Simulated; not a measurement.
The seaborgium anion Sg- inside a hard spherical wall (all orbitals vanish at R), configuration held at [Rn] 5f14 6d5 7s2 and not refilled when levels cross. All-electron calculation, scalar-relativistic Kohn-Sham, PBE, spin-polarised, spherical densities, finite nucleus; open shells are filled with parallel spins first (spin-orbit coupling, left out, can overturn this in heavy ions); Fermi nuclear charge, rms radius 5.97 fm (estimated from 0.836 A^(1/3) + 0.57 fm). Program: a radial shooting solver on a logarithmic mesh with Libxc functionals. Eigenvalues in eV for spin up, with the zero of energy where the potential of the charges vanishes at infinity; a dash marks a level that is unbound or too diffuse for the functional's potential to be trusted. A positive occupied level is held by the wall or, in an anion where self-interaction has pushed it up, behind a barrier. The pressure on the wall is -dE/dV.

R (bohr)  E (hartree)  kinetic (hartree)    e(6p)    e(5f)   e(7s)   e(6d)  e(7p, empty)  e(7d, empty)  pressure (GPa)
15        -40454.5104          51249.272  -33.855  -22.609  -1.646   1.845         2.613         3.766         0.00256
12        -40454.5089          51249.275  -33.675  -22.425  -1.512   2.001         3.039         5.139          0.0161
10        -40454.5050          51249.292  -33.393  -22.139  -1.308   2.245         3.535         6.766          0.0827
7         -40454.4607          51249.516  -31.824  -20.528  -0.146   3.594         5.768        12.753            2.02
6         -40454.3886          51249.856  -30.267  -18.902   1.118   4.951         7.973        17.640            7.45
3.5       -40452.5905          51256.930  -16.677   -3.749  19.411  19.505        37.452        66.202             495
3         -40450.5459          51264.952   -8.775    5.369  35.643  29.883        61.682        99.762            1610
1.5       -40356.8808          51601.028   172.02   150.99  460.05  270.27        577.10        693.30          300000

Run times: 8 timed runs behind this needed 0.36 to 0.45 s of wall time each (median 0.4 s), on one thread (processor not recorded).
